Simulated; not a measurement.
The gradient vanishes at this geometry of H4O, reached from a start meant as OH4 (point group Cs).

```xyz
5

O     -0.2492    -0.4317    -0.5323
H      0.1733     0.3001     1.4070
H      0.1014     0.1755    -1.2159
H      0.4486    -0.2884     0.4966
H     -0.4741     0.2443     0.4966
```
Charge 0, spin multiplicity 1.

Problem. A frequency calculation with PBE/def2-TZVP, restricted follows. What does it show?

Solution. First-order saddle, 2586i cm⁻¹. Harmonic wavenumbers (cm⁻¹): 2586i, 590, 938, 1205, 1440, 1452, 1814, 2372, 3639. The lowest imaginary mode moves mainly H4, H5. Stepping along it and relaxing lowers the energy by 2.60 eV: it ends as a complex of H2O + H2 (closest contact O1···H5 2.6 Å), SMILES O.[H][H], and the point group is then Cs (minimum of the loosely bound pieces). At the first point: The determinant is stable; the imaginary wavenumber is large because light hydrogen atoms move while their bonds break and form. At the end point: Distances between the pieces and their soft modes are only loosely converged.
